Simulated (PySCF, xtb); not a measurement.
Al2(mu-NH2)2(F)4 (Al2F4H4N2), SMILES [NH2][Al]([F])[F].[NH2][Al]([F])[F] (of the two monomers; the molecule is their bridged dimer), neutral, multiplicity 1. Other conformers were not sampled.

Harmonic wavenumbers (cm⁻¹) from GFN2-xTB (xtb) at its own minimum, in rising order: 42, 80, 123, 125, 133, 145, 185, 191, 197, 304, 374, 428, 465, 491, 534, 568, 580, 616, 696, 741, 783, 814, 873, 887, 1422, 1429, 3316, 3321, 3334, 3340.

Q: What does B3LYP-D3(BJ)/def2-SVP (PySCF 2.14.0) give at its own minimum? (An estimate is asked for; the answer gives what the named calculation found.)

A: 49, 103, 129, 162, 194, 224, 226, 226, 254, 380, 497, 530, 548, 611, 648, 663, 764, 765, 789, 813, 852, 883, 961, 962, 1543, 1553, 3490, 3492, 3559, 3560. Paired by order, the mean absolute difference is 96 cm⁻¹ and the zero-point energies are 37.9 and 42.1 kcal/mol.
